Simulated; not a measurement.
A first, cheap relaxation of `BrC1[SiH2][SiH2]1`.

```yaml
crystal:
  periodic: [false, false, false]
  atoms:
    - {symbol: Br, position_ang: [-0.800800, -0.670500, -2.358100]}
    - {symbol: C, position_ang: [-0.595800, 0.254500, -0.659000]}
    - {symbol: Si, position_ang: [1.052500, 0.773900, -0.378300]}
    - {symbol: Si, position_ang: [-0.791700, -0.794400, 0.738700]}
    - {symbol: H, position_ang: [-1.261700, 1.100500, -0.647900]}
    - {symbol: H, position_ang: [1.281500, 1.696900, 0.794000]}
    - {symbol: H, position_ang: [2.169300, -0.268600, -0.423600]}
    - {symbol: H, position_ang: [-0.022700, -2.035500, 0.815900]}
    - {symbol: H, position_ang: [-0.942000, -0.103100, 2.101200]}
basis:
  gaussian: {orbitals: def2-SVP}
hamiltonian: {xc: pbe, dispersion: d4}
relax: {f_tol: 0.03, max_steps: 200}
```

```sh
$ dft run in.yaml --threads 4 --pin off --events-out ev --progress --plain --max-ram 10444MiB
```

Output, abridged:

```
Functional definition: PBE
mean field -86882.75205316 eV, -3192.8822467093 hartree, gradient 2.0e-5 eV, S^2 0.000000; 0 other end points of the search recorded, 0 dependent functions left out
relax step   1: F+E_penalty+E_count = -86883.01311280 eV  Δ(F+E_penalty+E_count) = +0.000e0 eV  max|allowed force component| = 3.698e0 eV/Å  Δτ_max = 0.0000 Å  (29 SCF iters, accepted)
mean field -86883.15065503 eV, -3192.8968950577 hartree, gradient 1.7e-5 eV, S^2 0.000000; 0 other end points of the search recorded, 0 dependent functions left out
relax step   2: F+E_penalty+E_count = -86883.41104865 eV  Δ(F+E_penalty+E_count) = -3.979e-1 eV  max|allowed force component| = 1.606e0 eV/Å  Δτ_max = 0.1274 Å  (30 SCF iters, accepted)
mean field -86883.24068144 eV, -3192.9002034673 hartree, gradient 2.6e-5 eV, S^2 0.000000; 0 other end points of the search recorded, 0 dependent functions left out
relax step   3: F+E_penalty+E_count = -86883.49939245 eV  Δ(F+E_penalty+E_count) = -8.834e-2 eV  max|allowed force component| = 9.968e-1 eV/Å  Δτ_max = 0.1317 Å  (35 SCF iters, accepted)
mean field -86883.32753783 eV, -3192.9033953806 hartree, gradient 2.2e-5 eV, S^2 0.000000; 0 other end points of the search recorded, 0 dependent functions left out
relax step   4: F+E_penalty+E_count = -86883.58340651 eV  Δ(F+E_penalty+E_count) = -8.401e-2 eV  max|allowed force component| = 8.741e-1 eV/Å  Δτ_max = 0.0889 Å  (30 SCF iters, accepted)
mean field -86883.41447534 eV, -3192.9065902752 hartree, gradient 8.7e-6 eV, S^2 0.000000; 0 other end points of the search recorded, 0 dependent functions left out
relax step   5: F+E_penalty+E_count = -86883.66723475 eV  Δ(F+E_penalty+E_count) = -8.383e-2 eV  max|allowed force component| = 8.147e-1 eV/Å  Δτ_max = 0.1915 Å  (37 SCF iters, accepted)
mean field -86883.50569541 eV, -3192.9099425508 hartree, gradient 8.1e-6 eV, S^2 0.000000; 0 other end points of the search recorded, 0 dependent functions left out
relax step   6: F+E_penalty+E_count = -86883.75662201 eV  Δ(F+E_penalty+E_count) = -8.939e-2 eV  max|allowed force component| = 7.495e-1 eV/Å  Δτ_max = 0.1941 Å  (29 SCF iters, accepted)
mean field -86883.72742815 eV, -3192.9180910789 hartree, gradient 8.1e-6 eV, S^2 0.000000; 0 other end points of the search recorded, 0 dependent functions left out
relax step   7: F+E_penalty+E_count = -86883.97641727 eV  Δ(F+E_penalty+E_count) = -2.198e-1 eV  max|allowed force component| = 1.298e0 eV/Å  Δτ_max = 0.1951 Å  (35 SCF iters, accepted)
mean field -86883.93255549 eV, -3192.9256293696 hartree, gradient 9.1e-6 eV, S^2 0.000000; 0 other end points of the search recorded, 0 dependent functions left out
relax step   8: F+E_penalty+E_count = -86884.18093474 eV  Δ(F+E_penalty+E_count) = -2.045e-1 eV  max|allowed force component| = 1.102e0 eV/Å  Δτ_max = 0.1944 Å  (34 SCF iters, accepted)
mean field -86884.01177871 eV, -3192.9285407691 hartree, gradient 2.0e-5 eV, S^2 0.000000; 0 other end points of the search recorded, 0 dependent functions left out
relax step   9: F+E_penalty+E_count = -86884.26507755 eV  Δ(F+E_penalty+E_count) = -8.414e-2 eV  max|allowed force component| = 5.337e-1 eV/Å  Δτ_max = 0.1997 Å  (28 SCF iters, accepted)
mean field -86884.10837968 eV, -3192.9320907895 hartree, gradient 1.5e-5 eV, S^2 0.000000; 0 other end points of the search recorded, 0 dependent functions left out
relax step  10: F+E_penalty+E_count = -86884.35791696 eV  Δ(F+E_penalty+E_count) = -9.284e-2 eV  max|allowed force component| = 2.771e-1 eV/Å  Δτ_max = 0.1689 Å  (28 SCF iters, accepted)
mean field -86884.12127959 eV, -3192.9325648523 hartree, gradient 1.7e-5 eV, S^2 0.000000; 0 other end points of the search recorded, 0 dependent functions left out
relax step  11: F+E_penalty+E_count = -86884.37005293 eV  Δ(F+E_penalty+E_count) = -1.214e-2 eV  max|allowed force component| = 1.591e-1 eV/Å  Δτ_max = 0.1195 Å  (28 SCF iters, accepted)
mean field -86884.12713538 eV, -3192.9327800485 hartree, gradient 2.5e-5 eV, S^2 0.000000; 0 other end points of the search recorded, 0 dependent functions left out
relax step  12: F+E_penalty+E_count = -86884.37622251 eV  Δ(F+E_penalty+E_count) = -6.170e-3 eV  max|allowed force component| = 2.426e-2 eV/Å  Δτ_max = 0.0635 Å  (28 SCF iters, accepted)
mean field -86884.12713538 eV, -3192.9327800485 hartree, gradient 2.4e-5 eV, S^2 0.000000; 1 other end points of the search recorded, 0 dependent functions left out
Total energy: -86884.37625848 eV, -3192.9419351538 hartree
Atom 0 at    -0.840898    -0.643281    -2.386424 Å, force    -0.007283     0.005066    -0.006819 eV/Å
Atom 1 at    -0.589450     0.250216    -0.674619 Å, force    -0.002665    -0.017209    -0.024264 eV/Å
Atom 2 at     1.160862     0.595633     0.038070 Å, force     0.012409     0.006021     0.021630 eV/Å
Atom 3 at    -0.453569    -0.732676     0.970914 Å, force     0.021788    -0.004820     0.007467 eV/Å
Atom 4 at    -1.270185     1.121517    -0.611499 Å, force    -0.004367     0.000946     0.003466 eV/Å
Atom 5 at     1.466004     2.011332     0.430074 Å, force    -0.005321     0.002410    -0.007764 eV/Å
Atom 6 at     2.282903    -0.096987    -0.672807 Å, force    -0.006887     0.002305     0.011001 eV/Å
Atom 7 at    -0.270125    -2.211173     0.819272 Å, force    -0.017803     0.001020    -0.004861 eV/Å
Atom 8 at    -1.396941    -0.340880     2.069921 Å, force     0.010130     0.004261     0.000144 eV/Å
Dipole moment:     0.058526     0.138462     0.301070 e Å
```

Run time 16 s (4 threads of an Arm Neoverse V1 on a shared host); peak host memory 0.17 GiB.
